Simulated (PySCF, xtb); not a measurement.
Ga(H)2(NMe2) (C₂H₈GaN), SMILES C[N](C)[GaH2].

GFN2-xTB in xtb at its own geometry gives an orbital gap of 3.66 eV and a dipole moment of 0.85 D.

The structure is a stationary point at ωB97X-D3(BJ)/def2-SVP. The structure was generated by enumeration; whether it is a known compound was not checked.

Question: What does PBE0/def2-TZVP (PySCF) give? (An estimate is asked for; the answer gives what the named calculation found.)

Answer: gap 5.54 eV (levels -6.36 and -0.82 eV), dipole 0.80 D.
